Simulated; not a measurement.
Results of a calculation; reference values are marked as such.
Rn XVI, 71 electrons, occupied as [Xe] 4f14 5d3.

Code: a radial shooting solver on a logarithmic mesh with Libxc functionals. Model: scalar-relativistic Kohn-Sham, TASK exchange with Perdew-Wang LDA correlation, spin-polarised, spherical densities, finite nucleus; open shells are filled with parallel spins first (spin-orbit coupling, left out, can overturn this in heavy ions); meta-GGA in the generalised Kohn-Sham scheme; Fermi nuclear charge, rms radius 5.6915 fm.

Energy parts (eV):
| part | energy |
|---|---|
| total | -638808.31 |
| kinetic | 732276.14 |
| electron-nucleus | -1581646.54 |
| Hartree | 221609.32 |
| exchange-correlation | -11047.24 |

Orbitals (lengths in bohr, moments of r in powers of bohr; r(max) is where P^2 peaks):
orbital,occ.,eigenvalue (eV),r(max),<1/r>
1s up,1,-98977.27,0.009128,109.2
1s down,1,-98977.29,0.009128,109.2
2s up,1,-18309.88,0.05343,25.71
2s down,1,-18308.98,0.05343,25.71
2p up,3,-15577.07,0.04490,22.18
2p down,3,-15576.32,0.04490,22.18
3s up,1,-4726.350,0.1508,9.526
3s down,1,-4725.971,0.1508,9.526
3p up,3,-3951.173,0.1519,8.512
3p down,3,-3950.762,0.1519,8.512
3d up,5,-3205.245,0.1239,7.949
3d down,5,-3204.561,0.1239,7.949
4s up,1,-1354.262,0.3374,4.133
4s down,1,-1353.598,0.3375,4.131
4p up,3,-1098.655,0.3574,3.692
4p down,3,-1098.038,0.3575,3.691
4d up,5,-816.3676,0.3615,3.333
4d down,5,-815.5618,0.3616,3.334
4f up,7,-507.9071,0.3195,2.977
4f down,7,-506.8135,0.3195,2.982
5s up,1,-482.4156,0.7108,1.859
5s down,1,-478.4219,0.7081,1.874
5p up,3,-401.4260,0.7804,1.650
5p down,3,-396.1258,0.7765,1.666
5d up,3,-305.8661,0.8716,1.433

The highest occupied level is 5d up at -305.87 eV. The spin density at the nucleus is -70.94 e/bohr^3 (1s 0.39, 2s -12.23, 3s 1.56, 4s 13.86, 5s -74.53). The density falls to 0.001 e/bohr^3 at r = 1.99 bohr. Spin moment in Bohr magnetons: 3.

Empty levels of this run are not shown, since the potential may be unsettled where no density lies.

The calculation behind this needed 0.3 s on one thread (processor not recorded).
